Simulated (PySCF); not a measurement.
PySCF input for B(OH)2(SH) (BH3O2S), SMILES OB(S)O, M06-2X/def2-TZVPD. Geometry optimised at B3LYP-D3(BJ)/def2-SVP. One conformer was computed; it need not be the lowest.

```python
import numpy as np
from pyscf import gto, scf, dft, lo
from pyscf.data import radii
from pyscf.prop.polarizability import rks as pol

mol = gto.M(
    atom='''
    B    -0.00153210    0.45226861   -0.00000000
    O    -1.19492319    1.11304162   -0.00000000
    H    -1.13925468    2.07559917    0.00000001
    O     1.23178220    1.04043408   -0.00000000
    H     1.22955749    2.00539801   -0.00000000
    S    -0.10094161   -1.37556303    0.00000000
    H     1.23755139   -1.56113731    0.00000000
    ''',
    basis='def2-TZVPD',
    charge=0,
    spin=0,
    symmetry=True,
    max_memory=1600,
    verbose=4,
)
mf = dft.RKS(mol, xc='m06-2x').density_fit(auxbasis='def2-universal-jkfit')
mf.grids.level = 4
mf.conv_tol = 1e-10
mf.max_cycle = 100
mf.kernel()
mf.analyze()

# [left out here: the lines that compute and print the populations, bond orders and multipoles]
```

Program output:

```
PySCF version 2.14.0

[INPUT] verbose = 4
[INPUT] num. atoms = 7
[INPUT] num. electrons = 40
[INPUT] charge = 0
[INPUT] spin (= nelec alpha-beta = 2S) = 0
[INPUT] symmetry True subgroup None
[INPUT] Mole.unit = angstrom
[INPUT] Symbol           X                Y                Z      unit          X                Y                Z       unit  Magmom
[INPUT]  1 B     -0.001532100000   0.452268610000   0.000000000000 AA   -0.002895249395   0.854663807638   0.000000000000 Bohr   0.0
[INPUT]  2 O     -1.194923190000   1.113041620000   0.000000000000 AA   -2.258077568992   2.103343827042   0.000000000000 Bohr   0.0
[INPUT]  3 H     -1.139254680000   2.075599170000   0.000000010000 AA   -2.152879331329   3.922313975675   0.000000018897 Bohr   0.0
[INPUT]  4 O      1.231782200000   1.040434080000   0.000000000000 AA    2.327731003114   1.966135461864   0.000000000000 Bohr   0.0
[INPUT]  5 H      1.229557490000   2.005398010000   0.000000000000 AA    2.323526910508   3.789653009648   0.000000000000 Bohr   0.0
[INPUT]  6 S     -0.100941610000  -1.375563030000   0.000000000000 AA   -0.190751997473  -2.599437393777   0.000000000000 Bohr   0.0
[INPUT]  7 H      1.237551390000  -1.561137310000   0.000000000000 AA    2.338633192175  -2.950121958740   0.000000000000 Bohr   0.0

nuclear repulsion = 147.629267861199
point group symmetry = Cs
symmetry origin: [9.44863077e-10 1.88972606e-09 4.72431531e-10]
symmetry axis x: [ 1.00000000e+00 -2.11760030e-09 -4.05929756e-10]
symmetry axis y: [-2.1176003e-09 -1.0000000e+00 -3.4230863e-10]
symmetry axis z: [ 4.05929756e-10 -3.42308586e-10  1.00000000e+00]
num. orbitals of irrep A' = 131
num. orbitals of irrep A" = 59
number of shells = 72
number of NR pGTOs = 267
number of NR cGTOs = 190
basis = def2-TZVPD
ecp = {}


[settings echo left out]
init E= -575.865982607788
HOMO (A") = -0.324556536623959  LUMO (A') = -0.0309469049188317  gap/eV = 7.98953
cycle= 1 E= -575.325315414393  delta_E= 0.541  |g|= 0.766  |ddm|= 2.04
HOMO (A") = -0.284940697428954  LUMO (A') = -0.0217150373852573  gap/eV = 7.16274
cycle= 2 E= -575.313973683555  delta_E= 0.0113  |g|= 0.87  |ddm|= 1.54
HOMO (A") = -0.309682528623819  LUMO (A') = -0.0225667337404737  gap/eV = 7.81282
cycle= 3 E= -575.436916686206  delta_E= -0.123  |g|= 0.0488  |ddm|= 0.719
HOMO (A") = -0.319535072917638  LUMO (A') = -0.0185860152787674  gap/eV = 8.18924
cycle= 4 E= -575.437418728415  delta_E= -0.000502  |g|= 0.0193  |ddm|= 0.0833
HOMO (A") = -0.315720066231769  LUMO (A') = -0.0190911235992368  gap/eV = 8.07168
cycle= 5 E= -575.437507909275  delta_E= -8.92e-05  |g|= 0.0049  |ddm|= 0.0297
HOMO (A") = -0.316054543631834  LUMO (A') = -0.0191888300744397  gap/eV = 8.07813
cycle= 6 E= -575.437512690543  delta_E= -4.78e-06  |g|= 0.00158  |ddm|= 0.00712
HOMO (A") = -0.316134805481504  LUMO (A') = -0.0191858245490689  gap/eV = 8.08039
cycle= 7 E= -575.437513098578  delta_E= -4.08e-07  |g|= 0.000756  |ddm|= 0.0021
HOMO (A") = -0.316095012977026  LUMO (A') = -0.0191813044275863  gap/eV = 8.07943
cycle= 8 E= -575.437513201853  delta_E= -1.03e-07  |g|= 0.000123  |ddm|= 0.000898
HOMO (A") = -0.316090517726822  LUMO (A') = -0.0191798589007338  gap/eV = 8.07935
cycle= 9 E= -575.437513205541  delta_E= -3.69e-09  |g|= 4.95e-05  |ddm|= 0.00018
HOMO (A") = -0.316093448949799  LUMO (A') = -0.0191815158175098  gap/eV = 8.07939
cycle= 10 E= -575.437513206229  delta_E= -6.88e-10  |g|= 6.66e-06  |ddm|= 6.57e-05
HOMO (A") = -0.316092995201418  LUMO (A') = -0.0191814835298524  gap/eV = 8.07937
cycle= 11 E= -575.437513206251  delta_E= -2.25e-11  |g|= 2.41e-06  |ddm|= 1.21e-05
HOMO (A") = -0.316092905854282  LUMO (A') = -0.0191815631218724  gap/eV = 8.07937
Extra cycle  E= -575.437513206252  delta_E= -1.25e-12  |g|= 1.79e-06  |ddm|= 4.1e-06
converged SCF energy = -575.437513206252
**** SCF Summaries ****
Total Energy =                        -575.437513206252333
Nuclear Repulsion Energy =             147.629267861199338
One-electron Energy =                -1086.175989030200071
Two-electron Energy =                  363.109207962748428
Two-electron Coulomb Energy =          411.183319076345867
DFT Exchange-Correlation Energy =      -48.074111113597439
HOMO-LUMO gap [eV] =                     8.079369160808108
Wave-function symmetry = A'
occupancy for each irrep:     A'   A"
                              16    4
**** MO energy ****
MO #1 (A' #1), energy= -89.8875275351989 occ= 2
MO #2 (A' #2), energy= -19.6557598765166 occ= 2
MO #3 (A' #3), energy= -19.6546821437095 occ= 2
MO #4 (A' #4), energy= -8.24862321905632 occ= 2
MO #5 (A' #5), energy= -7.12074187352971 occ= 2
MO #6 (A' #6), energy= -6.16803394210305 occ= 2
MO #7 (A' #7), energy= -6.16589698417503 occ= 2
MO #8 (A" #1), energy= -6.16414386500719 occ= 2
MO #9 (A' #8), energy= -1.18317594974832 occ= 2
MO #10 (A' #9), energy= -1.14831806393112 occ= 2
MO #11 (A' #10), energy= -0.818965408738492 occ= 2
MO #12 (A' #11), energy= -0.660915501431033 occ= 2
MO #13 (A' #12), energy= -0.648919661293406 occ= 2
[...]
pop of  0 B 2px           0.61968
pop of  0 B 2py           0.74060
pop of  0 B 2pz           0.50537
pop of  0 B 3px           0.01131
pop of  0 B 3py           0.00736
pop of  0 B 3pz           0.00300
pop of  0 B 4px           0.00368
pop of  0 B 4py           0.00116
pop of  0 B 4pz           0.00005
pop of  0 B 3dxy          0.00214
pop of  0 B 3dyz          0.00569
pop of  0 B 3dz^2         0.00205
pop of  0 B 3dxz          0.00673
pop of  0 B 3dx2-y2       0.00459
pop of  0 B 4dxy          0.00083
pop of  0 B 4dyz          0.00004
pop of  0 B 4dz^2         0.00011
pop of  0 B 4dxz          0.00006
pop of  0 B 4dx2-y2       0.00070
pop of  0 B 5dxy          0.00366
pop of  0 B 5dyz          0.00004
pop of  0 B 5dz^2         0.00061
pop of  0 B 5dxz          0.00006
pop of  0 B 5dx2-y2       0.00046
pop of  0 B 4f-3          0.00093
pop of  0 B 4f-2          0.00008
pop of  0 B 4f-1          0.00107
pop of  0 B 4f+0          0.00091
pop of  0 B 4f+1          0.00037
pop of  0 B 4f+2          0.00004
pop of  0 B 4f+3          0.00037
pop of  1 O 1s            1.99998
pop of  1 O 2s            1.56315
pop of  1 O 3s            0.00290
pop of  1 O 4s            0.00075
pop of  1 O 5s            0.00040
pop of  1 O 6s            0.00035
pop of  1 O 2px           1.72856
pop of  1 O 2py           1.40759
pop of  1 O 2pz           1.80042
pop of  1 O 3px           0.00289
pop of  1 O 3py           0.00490
pop of  1 O 3pz           0.00273
pop of  1 O 4px           0.00068
pop of  1 O 4py           0.00079
pop of  1 O 4pz           0.00117
pop of  1 O 5px           0.00090
pop of  1 O 5py           0.00035
pop of  1 O 5pz           0.00049
pop of  1 O 3dxy          0.00285
pop of  1 O 3dyz          0.00071
pop of  1 O 3dz^2         0.00312
pop of  1 O 3dxz          0.00208
pop of  1 O 3dx2-y2       0.00316
pop of  1 O 4dxy          0.00049
pop of  1 O 4dyz          0.00053
pop of  1 O 4dz^2         0.00066
pop of  1 O 4dxz          0.00011
pop of  1 O 4dx2-y2       0.00042
pop of  1 O 5dxy          0.00013
pop of  1 O 5dyz          0.00047
pop of  1 O 5dz^2         0.00026
pop of  1 O 5dxz          0.00022
pop of  1 O 5dx2-y2       0.00047
pop of  1 O 4f-3          0.00059
pop of  1 O 4f-2          0.00005
pop of  1 O 4f-1          0.00027
pop of  1 O 4f+0          0.00016
pop of  1 O 4f+1          0.00018
pop of  1 O 4f+2          0.00001
pop of  1 O 4f+3          0.00005
pop of  2 H 1s            0.63368
pop of  2 H 2s            0.00573
pop of  2 H 3s            0.00516
pop of  2 H 2px           0.00194
pop of  2 H 2py           0.00137
pop of  2 H 2pz           0.00235
pop of  2 H 3px           0.00088
pop of  2 H 3py           0.00053
pop of  2 H 3pz           0.00040
pop of  3 O 1s            1.99998
pop of  3 O 2s            1.56741
pop of  3 O 3s            0.00296
pop of  3 O 4s            0.00080
pop of  3 O 5s            0.00044
pop of  3 O 6s            0.00039
pop of  3 O 2px           1.71458
pop of  3 O 2py           1.42109
pop of  3 O 2pz           1.80247
pop of  3 O 3px           0.00271
pop of  3 O 3py           0.00424
pop of  3 O 3pz           0.00272
pop of  3 O 4px           0.00059
pop of  3 O 4py           0.00092
pop of  3 O 4pz           0.00118
pop of  3 O 5px           0.00107
pop of  3 O 5py           0.00056
pop of  3 O 5pz           0.00051
pop of  3 O 3dxy          0.00238
pop of  3 O 3dyz          0.00085
pop of  3 O 3dz^2         0.00312
pop of  3 O 3dxz          0.00188
pop of  3 O 3dx2-y2       0.00349
pop of  3 O 4dxy          0.00049
pop of  3 O 4dyz          0.00061
pop of  3 O 4dz^2         0.00069
pop of  3 O 4dxz          0.00007
pop of  3 O 4dx2-y2       0.00026
pop of  3 O 5dxy          0.00013
pop of  3 O 5dyz          0.00058
pop of  3 O 5dz^2         0.00034
pop of  3 O 5dxz          0.00024
pop of  3 O 5dx2-y2       0.00038
pop of  3 O 4f-3          0.00059
pop of  3 O 4f-2          0.00005
pop of  3 O 4f-1          0.00027
pop of  3 O 4f+0          0.00015
pop of  3 O 4f+1          0.00018
pop of  3 O 4f+2          0.00001
pop of  3 O 4f+3          0.00005
pop of  4 H 1s            0.63417
pop of  4 H 2s            0.00584
pop of  4 H 3s            0.00512
pop of  4 H 2px           0.00191
pop of  4 H 2py           0.00134
pop of  4 H 2pz           0.00236
pop of  4 H 3px           0.00088
pop of  4 H 3py           0.00050
pop of  4 H 3pz           0.00038
pop of  5 S 1s            1.99999
pop of  5 S 2s            1.99972
pop of  5 S 3s            1.65696
pop of  5 S 4s            0.00359
pop of  5 S 5s            0.00053
pop of  5 S 6s            0.00019
pop of  5 S 2px           1.99994
pop of  5 S 2py           1.99995
pop of  5 S 2pz           1.99997
pop of  5 S 3px           1.25104
pop of  5 S 3py           1.32173
pop of  5 S 3pz           1.84237
pop of  5 S 4px           0.00694
pop of  5 S 4py           0.00462
pop of  5 S 4pz           0.00172
pop of  5 S 5px           0.00019
pop of  5 S 5py           0.00103
pop of  5 S 5pz           0.00014
pop of  5 S 6px           0.00014
pop of  5 S 6py           0.00024
pop of  5 S 6pz           0.00020
pop of  5 S 7px           0.00005
pop of  5 S 7py           0.00012
pop of  5 S 7pz           0.00002
pop of  5 S 3dxy          0.00187
pop of  5 S 3dyz          0.00243
pop of  5 S 3dz^2         0.00707
pop of  5 S 3dxz          0.00197
pop of  5 S 3dx2-y2       0.01336
pop of  5 S 4dxy          0.00154
pop of  5 S 4dyz          0.00033
pop of  5 S 4dz^2         0.00018
pop of  5 S 4dxz          0.00020
pop of  5 S 4dx2-y2       0.00065
pop of  5 S 5dxy          0.00030
pop of  5 S 5dyz          0.00027
pop of  5 S 5dz^2         0.00012
pop of  5 S 5dxz          0.00002
pop of  5 S 5dx2-y2       0.00041
pop of  5 S 4f-3          0.00041
pop of  5 S 4f-2          0.00005
pop of  5 S 4f-1          0.00032
pop of  5 S 4f+0          0.00043
pop of  5 S 4f+1          0.00042
pop of  5 S 4f+2          0.00002
pop of  5 S 4f+3          0.00014
pop of  6 H 1s            0.87864
pop of  6 H 2s            0.00698
pop of  6 H 3s            0.00126
pop of  6 H 2px           0.00344
pop of  6 H 2py           0.00076
pop of  6 H 2pz           0.00161
pop of  6 H 3px           0.00084
pop of  6 H 3py           0.00107
pop of  6 H 3pz           0.00022
 [note: PySCF takes these on meta-Lowdin orbitals]
 ** Mulliken atomic charges  **
charge of    0B =      0.40068
charge of    1O =     -0.53599
charge of    2H =      0.34796
charge of    3O =     -0.54143
charge of    4H =      0.34750
charge of    5S =     -0.12391
charge of    6H =      0.10519
Dipole moment(X, Y, Z, Debye):  0.85909,  3.23786,  0.00000
Mulliken charges [ 0.7379 -0.5269  0.3246 -0.5658  0.3239 -0.4396  0.1459] spin [0. 0. 0. 0. 0. 0. 0.]
lowdin charges [-1.0651  0.089   0.1088  0.0877  0.1088  0.8014 -0.1305] spin [0. 0. 0. 0. 0. 0. 0.]
meta_lowdin charges [ 0.4007 -0.536   0.348  -0.5414  0.3475 -0.1239  0.1052] spin [0. 0. 0. 0. 0. 0. 0.]
IAO charges [ 0.4404 -0.5761  0.3672 -0.581   0.3666 -0.1183  0.1012] spin [0. 0. 0. 0. 0. 0. 0.]
bond order B1-O2: Mayer 1.070, Wiberg (Lowdin) 1.977
bond order B1-H3: Mayer 0.026, Wiberg (Lowdin) 0.202
bond order O2-H3: Mayer 0.847, Wiberg (Lowdin) 1.095
bond order B1-O4: Mayer 1.059, Wiberg (Lowdin) 1.955
bond order O2-O4: Mayer 0.070, Wiberg (Lowdin) 0.329
bond order B1-H5: Mayer 0.026, Wiberg (Lowdin) 0.201
bond order O4-H5: Mayer 0.846, Wiberg (Lowdin) 1.095
bond order B1-S6: Mayer 1.072, Wiberg (Lowdin) 1.737
bond order O2-S6: Mayer -0.055, Wiberg (Lowdin) 0.328
bond order O4-S6: Mayer -0.012, Wiberg (Lowdin) 0.318
bond order B1-H7: Mayer -0.009, Wiberg (Lowdin) 0.255
bond order S6-H7: Mayer 1.013, Wiberg (Lowdin) 1.249
dipole / D [0.8591 3.2379 0.    ] traceless quadrupole (Buckingham) / D A [[-5.5616 -2.2093 -0.    ]
 [-2.2093 10.8868  0.    ]
 [-0.      0.     -5.3251]]
ESP charges [ 0.3869 -0.479   0.3629 -0.631   0.4336 -0.2718  0.1984]
Isotropic polarizability 44.5143006175
Polarizability anisotropy 16.1530965319
```

The calculation finished and met its thresholds.

Cost: roughly 2.6 core-minutes.
